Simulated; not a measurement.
Spin states of ZnCl2, started from a rough parent molecule geometry. Each multiplicity (1, 3) was relaxed separately from this start (or a copy with other small noise):

```xyz
3

Zn     0.0231    -0.0161     0.0034
Cl     1.5248     0.4020    -1.4681
Cl    -1.5479    -0.3860     1.4647
```

Charge 0. Energies are electronic, without zero-point terms. Runs at multiplicity 5 are not shown (unconverged, doubtful or too high), so this orders the listed states alone. The multiplicity alone is fixed; the spatial state is the one that the search reached.

Q: Give the order of the spin states from PBE0/def2-TZVP (unrestricted).

A: Singlet < triplet. The singlet lies lowest; the triplet follows 81.7 kcal/mol above it.

| state | ΔE (kcal/mol) | <S²> | point group | bonding | Hessian |
|---|---|---|---|---|---|
| singlet | 0.0 | 0.00 | D∞h | same bonds, linear | minimum |
| triplet | 81.7 | 2.01 | C2v | same bonds, bent, 69°, with the ligands Cl···Cl only 2.66 Å apart | minimum |

- singlet: distances Zn1–Cl2 2.084 Å, Zn1–Cl3 2.084 Å; angles at Zn1 180°.
- triplet: distances Zn1–Cl2 2.350 Å, Zn1–Cl3 2.350 Å; angles at Zn1 69°.
